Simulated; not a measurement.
The numbers below are computed, except where a source is named.
Np78+, 15 electrons, occupied as [Ne] 3s2 3p3. Level of theory: non-relativistic Kohn-Sham, TPSS, spin-polarised, spherical densities, point nucleus; open shells are filled with parallel spins first (spin-orbit coupling, left out, can overturn this in heavy ions); meta-GGA in the generalised Kohn-Sham scheme; relativity is left out, which matters for an element this heavy (a radial shooting solver on a logarithmic mesh with Libxc functionals). Some entries of the table are withheld. Estimate them.

orbital,occ.,eigenvalue (eV),<r> (bohr),r(max) (bohr)
1s up,1,-109902.9,0.01625,0.01079
1s down,1,-109888.8,0.01625,0.01079
2s up,1,-24649.49,0.06720,0.05802
2s down,1,-24641.35,0.06716,0.05802
2p up,3,-24160.38,0.05663,0.04487
2p down,3,-24146.37,0.05663,0.04490
3s up,1,(1),0.1566,0.1500
3s down,1,(2),0.1569,0.1502
3p up,3,-10128.64,0.1472,0.1398
3p down,0,-10078.44,0.1474,0.1399
3d up,0,-9838.122,0.1260,0.1074
3d down,0,-9799.397,0.1258,0.1070
4s up,0,-5617.082,0.2852,0.2902
4s down,0,-5601.419,0.2857,0.2906

Answer. 
(1) 3s up eigenvalue (eV): -10318.80
(2) 3s down eigenvalue (eV): -10269.38

Timing: the calculation behind this took 0.09 s of wall time on one thread (processor not recorded).
